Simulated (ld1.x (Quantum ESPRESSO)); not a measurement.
# u(r) = r·R(r): atom against pseudo-atom (radium (Ra))

Columns: radius, all-electron u(r) and pseudo u(r) of the 6s shell (level -35.18 eV) of radium in the configuration [Xe] 4f14 5d10 6s2 6p6 6d0 7s2 7p0; LDA (PZ), scalar-relativistic, TM scheme, ld1.x (Quantum ESPRESSO) 7.5.

```json
{"r (bohr)": "0.185", "all-electron": "-0.0659", "pseudo": "-0.0358"}
{"r (bohr)": "0.370", "all-electron": "-0.0714", "pseudo": "-0.0847"}
{"r (bohr)": "0.555", "all-electron": "0.4942", "pseudo": "-0.1633"}
{"r (bohr)": "0.740", "all-electron": "0.3087", "pseudo": "-0.2905"}
{"r (bohr)": "0.925", "all-electron": "-0.1873", "pseudo": "-0.4742"}
{"r (bohr)": "1.110", "all-electron": "-0.6092", "pseudo": "-0.6863"}
{"r (bohr)": "1.295", "all-electron": "-0.8498", "pseudo": "-0.8581"}
{"r (bohr)": "1.480", "all-electron": "-0.9303", "pseudo": "-0.9303"}
{"r (bohr)": "1.665", "all-electron": "-0.9044", "pseudo": "-0.9044"}
{"r (bohr)": "1.850", "all-electron": "-0.8194", "pseudo": "-0.8194"}
{"r (bohr)": "2.035", "all-electron": "-0.7093", "pseudo": "-0.7093"}
{"r (bohr)": "2.220", "all-electron": "-0.5948", "pseudo": "-0.5948"}
{"r (bohr)": "2.405", "all-electron": "-0.4876", "pseudo": "-0.4876"}
{"r (bohr)": "2.590", "all-electron": "-0.3929", "pseudo": "-0.3929"}
{"r (bohr)": "2.775", "all-electron": "-0.3125", "pseudo": "-0.3125"}
{"r (bohr)": "2.960", "all-electron": "-0.2461", "pseudo": "-0.2461"}
{"r (bohr)": "3.145", "all-electron": "-0.1923", "pseudo": "-0.1923"}
{"r (bohr)": "3.330", "all-electron": "-0.1493", "pseudo": "-0.1493"}
{"r (bohr)": "3.515", "all-electron": "-0.1154", "pseudo": "-0.1154"}
{"r (bohr)": "3.700", "all-electron": "-0.0887", "pseudo": "-0.0887"}
{"r (bohr)": "3.885", "all-electron": "-0.0680", "pseudo": "-0.0680"}
{"r (bohr)": "4.070", "all-electron": "-0.0520", "pseudo": "-0.0520"}
{"r (bohr)": "4.255", "all-electron": "-0.0396", "pseudo": "-0.0396"}
{"r (bohr)": "4.440", "all-electron": "-0.0302", "pseudo": "-0.0302"}
{"r (bohr)": "4.625", "all-electron": "-0.0229", "pseudo": "-0.0229"}
{"r (bohr)": "4.810", "all-electron": "-0.0174", "pseudo": "-0.0174"}
```

Question: How many radial nodes do the two functions have?

Answer: The all-electron 6s function has n − l − 1 = 5 (the table is too coarse to show those close to the nucleus); the pseudo-wave has 0, since the states of the same l below it are removed with the core.

Question: At about which radius was the pseudo-wave matched?

Answer: 1.75 bohr. The columns agree to 0.0005 from 1.48 bohr on; several derivatives are matched, so the curves merge somewhat inside the radius.

Question: Where does each function peak?

Answer: Outermost all-electron maximum near 1.48 bohr, pseudo maximum near 1.48 bohr (to the table’s step).

Question: Is the pseudo-wave norm-conserving?

Answer: Yes: the TM scheme keeps the norm inside the radius equal to the all-electron one, which fixes the energy derivative of the logarithmic derivative at the level.

The calculation behind this took 3 s of wall time on one thread (processor not recorded).
